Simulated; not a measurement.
Gas-phase electronic energies from the program, PBE0-D4/def2-TZVP geometries. CCSD(T)/CBS adds triple-zeta CCSD(T) − MP2 to the extrapolated MP2 energy (def2 sets, frozen cores). This one scheme is used for every species. Functionals use def2-TZVPP. B3LYP here is the variant with VWN-RPA as its local correlation; programs differ in this. For Ge, Se outer-core shells are correlated without core-valence functions, which leaves a few kJ/mol of doubt a bond. Scalar relativity is left out up to krypton. One conformer a species, not always the lowest.

Reaction (ligand exchange at a Ge–Se bond): `[CH3][GeH2][SeH]` + `N=CO` → `[CH3][GeH2]/[N]=C\O` + H₂Se

```csv
level,ΔE (kJ/mol),difference from CCSD(T)/CBS
PBE-D4,65.3,2.6
r2SCAN-D4,64.2,1.5
B3LYP-D4,63.7,1.0
ωB97X-V,62.9,0.2
ωB97M-V,64.8,2.1
B2PLYP,62.9,0.2
PBE,66.8,4.1
r2SCAN,64.9,2.2
B3LYP,65.8,3.1
MP2/def2-TZVPP,60.9,-1.8
CCSD/def2-TZVPP,61.6,-1.1
CCSD(T)/def2-TZVPP,59.4,-3.3
HF/def2-QZVPP,69.0,6.3
MP2/def2-QZVPP,62.7,0.0
HF/CBS(def2),69.0,6.3
MP2/CBS(def2),64.3,1.6
CCSD(T)/CBS,62.7,0
```

Largest T1 diagnostic among the species: 0.014.

In def2-TZVPP, CCSD(T) changes the Hartree–Fock value by −10.2 kJ/mol (the triples alone add −2.3 kJ/mol) and MP2 changes it by −8.6 kJ/mol.

CCSD(T)/CBS has its own doubt, a few kJ/mol and more with outer-core shells, so smaller differences from it don't rank the levels.

Wall times of runs on species here (3 to 12 atoms): PBE-D4/def2-TZVPP single point (4 runs), 0.8 to 3.1 s each on 2 to 4 threads; CCSD(T)/def2-QZVPP single point (2 runs), 7.5 s to 9.2 min each on 2 threads. They ran on various AMD EPYC and Arm Neoverse processors (where recorded). Some hosts were shared with other jobs. The program was a development build.
